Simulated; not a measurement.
Results at the PBE0-D4/def2-TZVP geometry: HOMO energy (ωB97M-V/def2-TZVPP) -10.81 eV; size of the dipole moment (PBE/def2-TZVPP) 1.71 D; size of the dipole moment (B3LYP/def2-TZVPP) 1.81 D.

Which molecule gave them?
A. `CC[O][Ge]([O]C)([O]C)[O]CC`
B. `CC(C)[O][Ge]([Cl])([Cl])[O]C(C)C`
C. `[Cl][GeH2][Br]`
D. `[OH][GeH]([F])[F]`

C. The others give `CC[O][Ge]([O]C)([O]C)[O]CC`: -10.46, 0.23, 0.21; `CC(C)[O][Ge]([Cl])([Cl])[O]C(C)C`: -10.80, 2.64, 2.67; `[OH][GeH]([F])[F]`: -12.56, 1.16, 1.22.

B3LYP here is the variant with VWN-RPA as its local correlation; programs differ in this.

Wall times of runs on species here: PBE0-D4/def2-TZVP vibrational analysis (2 runs), 70 to 73 s each. They ran on 2 threads of AMD EPYC 7R13 (where recorded). Some shared hosts; development build.
